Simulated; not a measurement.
Ionisation ladder of molybdenum, from Mo31+ to Mo35+. Each ion is in the ground configuration listed by NIST, and IE = E(next ion) - E(this ion). Method: scalar-relativistic Kohn-Sham, BLYP, spin-polarised, spherical densities, point nucleus; open shells are filled with parallel spins first (spin-orbit coupling, left out, can overturn this in heavy ions); computed with a radial shooting solver on a logarithmic mesh with Libxc functionals.

\begin{tabular}{lrrrrrrrr}
species & configuration & E (hartree) & IE, Delta-SCF (eV) & -e(HOMO) (eV) & HOMO & IE, NIST (eV) & kind & error (eV) \\ \hline
Mo31+ & [Ne] 3s1 & -3307.69960 & 1796.6 & 1769.3 & 3s up & 1790.9 & semi-emp. & +5.7 \\
Mo32+ & [Ne] & -3241.67506 & 4293.9 & 4210.5 & 2p & 4259 & semi-emp. & +34.9 \\
Mo33+ & [He] 2s2 2p5 & -3083.87738 & 4462.7 & 4379.4 & 2p down & 4430 & semi-emp. & +32.7 \\
Mo34+ & [He] 2s2 2p4 & -2919.87520 & 4629.6 & 4547.7 & 2p down & 4618 & semi-emp. & +11.6 \\
Mo35+ & [He] 2s2 2p3 & -2749.73882 & 4858.3 & 4770.1 & 2p up & 4800 & semi-emp. & +58.3 \\
\end{tabular}

Reference values: NIST Atomic Spectra Database (exp. = measured, semi-emp. = semi-empirical, theory = theoretical value adopted there). The ionisation energy per charge of the ion left behind rises most, in proportion, at Mo32+ ([Ne]), from 56.144 to 130.12 eV. Against the entries that are not theoretical the mean signed error is +0.7 % and the largest +1.2 %. Open shells are spherical and high-spin; term and fine-structure splittings are not resolved.

Time and hardware: 6 timed runs behind this took 0.1 to 5.2 s of wall time each (median 0.11 s), on one thread (processor not recorded).
